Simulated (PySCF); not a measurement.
**Atomic charges by several schemes**

TaCp(OMe)4, C₉H₁₇O₄Ta (singlet state).
Cartesian coordinates in Å at the PBE0-D3(BJ)/def2-SVP level; atoms count from 1:
```
atom  x, y, z in Å
Ta1    0.0042    0.0002   -0.0904
C2     1.1830   -0.5972    1.9990
C3    -0.1908   -0.8272    2.2553
C4    -0.8577    0.4195    2.2202
C5     0.1023    1.4225    1.9409
C6     1.3650    0.7945    1.8079
H7     1.9569   -1.3592    1.9190
H8    -0.6613   -1.7987    2.3988
H9    -1.9289    0.5767    2.3354
H10   -0.0994    2.4853    1.8173
H11    2.3027    1.2898    1.5604
O12    1.7020   -0.1444   -1.0098
C13    2.5856    0.6581   -1.7089
H14    2.9855    0.1233   -2.5884
H15    3.4438    0.9508   -1.0738
H16    2.0802    1.5796   -2.0518
O17   -0.0631    1.7154   -0.9939
C18   -1.0210    2.6782   -1.2662
H19   -0.7762    3.2097   -2.2022
H20   -1.0741    3.4306   -0.4552
H21   -2.0189    2.2147   -1.3676
O22   -1.9045    0.0247   -0.4608
C23   -2.9335   -0.8907   -0.3141
H24   -2.5994   -1.9034   -0.6052
H25   -3.7936   -0.6039   -0.9437
H26   -3.2871   -0.9416    0.7352
O27   -0.1684   -1.8825   -0.5220
C28    0.6939   -2.9342   -0.7813
H29    1.6179   -2.5703   -1.2674
H30    0.2116   -3.6730   -1.4449
H31    0.9817   -3.4579    0.1515
```

Density: PBE0/pcSseg-1 (def2-TZVP on Ta) (PySCF); schemes: Mulliken and ESP-fitted. Geometry: PBE0-D3(BJ)/def2-SVP; no solvent, vibrations or thermal averaging. Atoms past krypton carry effective core potentials; spin–orbit coupling is left out.

Task: What partial charge does each atom carry?

Result: In e; atoms taken as equivalent share a row and are averaged (×n: the atom named and its like, n in all):

```json
{"atom": "Ta1", "environment": "tantalum bonded to 5 C and 4 O", "Mulliken": "+1.321", "ESP-fitted": "+1.028"}
{"atom": "C2 (×5)", "environment": "carbon bonded to 2 C, Ta and H", "Mulliken": "-0.112", "ESP-fitted": "-0.165"}
{"atom": "H7 (×5)", "environment": "hydrogen on C2", "Mulliken": "+0.114", "ESP-fitted": "+0.160"}
{"atom": "O12/O17/O22/O27", "environment": "oxygen bonded to C and Ta", "Mulliken": "-0.619", "ESP-fitted": "-0.293"}
{"atom": "C13/C18/C23/C28", "environment": "carbon bonded to O and 3 H", "Mulliken": "-0.009", "ESP-fitted": "-0.288"}
{"atom": "H14 (×12)", "environment": "hydrogen on C13", "Mulliken": "+0.098", "ESP-fitted": "+0.110"}
```

Mean size of the charges over all atoms: ESP-fitted 0.203 e, Mulliken 0.198 e. Each set sums to the total charge, 0, to within 0.001 e. The ESP scheme fits charges at the nuclei, held to the total charge, to the electrostatic potential on points at 1.4 to 2.0 times the van der Waals radii. The Mulliken scheme gives each basis function's population to the atom it is centred on and halves the overlap population of two atoms between them.

Some averages cover members that differ in this geometry: C13/C18/C23/C28, ESP-fitted -0.326 to -0.225; C2 (×5), ESP-fitted -0.218 to -0.120; H14 (×12), ESP-fitted +0.082 to +0.135; O12/O17/O22/O27, ESP-fitted -0.316 to -0.268 e.

Lowest charge. All schemes agree: Mulliken O12/O17/O22/O27 (-0.619); ESP-fitted O12/O17/O22/O27 (-0.293).

Highest charge. All schemes agree: Mulliken Ta1 (+1.321); ESP-fitted Ta1 (+1.028).

Task: How many electrons does the ESP-fitted scheme count on C28?

Result: Its own charge is -0.326 e, so Z − q = 6.326.

Task: Sum the charges by element, for elements with more than one atom.

Result: 
```tsv
element	atoms	Mulliken	ESP-fitted
C	9	-0.598	-1.977
H	17	+1.753	+2.120
O	4	-2.476	-1.170
```

These values come from a run that also computed NMR shieldings. On 2 threads, Intel Xeon 6975P-C (x86_64), no GPU, on a shared host, this took 91 s wall, 3.4 min CPU (grids of density and orbitals included) and 2.8 GiB of memory at its peak.
